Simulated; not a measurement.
The numbers below are computed, except where a source is named.
All-electron atom: Fl in [Rn] 5f14 6d10 7s2 7p2 (a chosen configuration; the ground configuration is not known). Code: a radial shooting solver on a logarithmic mesh with Libxc functionals. Model: scalar-relativistic Kohn-Sham, PBE, spin-unpolarised, spherical densities, finite nucleus; Fermi nuclear charge, rms radius 6.1 fm (estimated from 0.836 A^(1/3) + 0.57 fm).

Normalised radial functions P(r) = r R(r), r in bohr:

r              6s       6d
0.001371   0.1855   0.0001
0.001903   0.2024   0.0002
0.002621   0.2102   0.0004
0.003638   0.2026   0.0009
0.005051   0.1699   0.0021
0.006956   0.1049   0.0047
0.009656   0.0001   0.0105
0.0133    -0.1295   0.0222
0.01846   -0.2518   0.0454
0.02562   -0.2891   0.0867
0.03529   -0.1642   0.1470
0.04899    0.1291   0.2149
0.06746    0.3857   0.2394
0.09365    0.2772   0.1436
0.13      -0.2560  -0.0974
0.179     -0.5457  -0.3102
0.2485     0.0434  -0.2044
0.3422     0.7517   0.2265
0.4751     0.2440   0.4714
0.6595    -0.9781   0.0684
0.9083    -1.2814  -0.6028
1.261     -0.6893  -0.9277
1.736     -0.1850  -0.7622
2.41      -0.0219  -0.4118
3.346     -0.0010  -0.1509
4.608     0.0000  -0.0370
6.397     0.0000  -0.0050
8.809     0.0000  -0.0003
12.23     0.0000  0.0000

6s: eigenvalue -162.41 eV, 5 radial nodes at r = 0.00966, 0.0430, 0.113, 0.245, 0.507 bohr, <r> = 0.883 bohr, 90 % of the charge inside 1.24 bohr. 6d: eigenvalue -17.185 eV, 3 radial nodes at r = 0.116, 0.293, 0.682 bohr, <r> = 1.54 bohr, 90 % of the charge inside 2.30 bohr.

Time and hardware: the calculation behind this needed 0.27 s on one thread (processor not recorded).
